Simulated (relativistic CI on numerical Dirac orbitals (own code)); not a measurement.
# One change at a time: Rn II

Base calculation: Dirac-Coulomb-Breit CI, separate exchange-only KLI orbitals for each configuration, model QED (radiative potential, 1s self-energy scaled to tabulated hydrogen-like ionisation energies), valence Slater integrals scaled by 0.85, P86 correlation energy added to each configuration.

Configuration list (outside the closed core [Xe] 4f14 5d10): 6s2.6p5, 6s2.6p4.6d, 6s.6p6, 6s2.6p4.7s, 6s2.6p4.7p, 6s2.6p4.8s, 6s2.6p4.7d, 6s2.6p4.5f, 6s2.6p4.8p, 6s2.6p4.6f, 6s2.6p4.8d, 6s2.6p4.5g, 6s.6p5.6d, 6s2.6p4.7f, 6s2.6p4.8f, 6s2.6p3.6d2, 6s2.6p2.6d3, 6s2.6p2.6d2.7s, 6s2.6p2.6d2.7p, 6s2.6p2.6d2.8s, 6s2.6p2.6d2.7d. Double excitations out of closed p, d and f shells are left out; levels of such configurations are missing from the list, as are those of other unlisted configurations, and high levels can miss mixing partners. These lack a partner that the ground configuration has and come out too high: 6s2.6p4.5f, 6s2.6p4.8p, 6s2.6p4.6f, 6s2.6p4.8d, 6s2.6p4.5g.

The lowest level and the first level of each name with at least 55 % of one term (blank where a level has no safe partner in the second run):

```
              Level  Base (cm⁻¹)  Shift (cm⁻¹)
    6s2.6p5 2P°_3/2          0.0           0.0
    6s2.6p5 2P°_1/2      31463.2        -198.9
  6s2.6p4.7s 4P_5/2      79695.7         -41.9
  6s2.6p4.6d 4D_5/2      89942.4        -557.6
  6s2.6p4.6d 4D_7/2      90098.4        -577.1
  6s2.6p4.6d 2P_1/2      91002.7        -200.1
  6s2.6p4.6d 4F_9/2      92062.0         -94.5
 6s2.6p4.7p 2P°_1/2     102164.6        +200.8
 6s2.6p4.7p 4D°_7/2     102368.7        +175.1
  6s2.6p4.7s 4P_3/2     111714.2        -381.0
  6s2.6p4.7s 2P_1/2     114146.2        -225.7
  6s2.6p4.7d 2P_1/2     123077.7        +171.4
  6s2.6p4.7d 4F_9/2     123213.9        +137.4
6s2.6p4.5f 4G°_11/2     126978.4        +840.1
 6s2.6p4.5f 4D°_1/2     127380.2        +782.0
```

Correlation outside the listed configurations is missing or only estimated: errors of thousands of cm⁻¹ between configurations and terms are usual at this charge. Rates and lifetimes follow the computed energies and can be off by large factors. The fine structure of a lone outer electron comes out too small, for d and f at times inverted, and misplaced configurations move strength between like terms.

(1) One thing was changed in a second run, which moved the levels as shown. Which?
A. no correlation estimate
B. Breit term removed
C. QED terms removed
D. configuration mixing switched off
E. Slater integrals left unscaled

Answers

(1) E. Slater integrals left unscaled. Scaling acts on the splittings between terms and on the mixing, and leaves the fine structure of pure LS terms nearly alone; in jj coupling it moves the levels of one term differently.

LS names give the leading component of a level, which can be under half, so a name can repeat, a term be missing and a line seem to break the LS rules.

Time and hardware: of two timed runs behind this, the shorter took 6.3 s of wall time and the longer 6.4 s, on one thread of Arm Neoverse N1. The hosts were shared, so the times are rough.
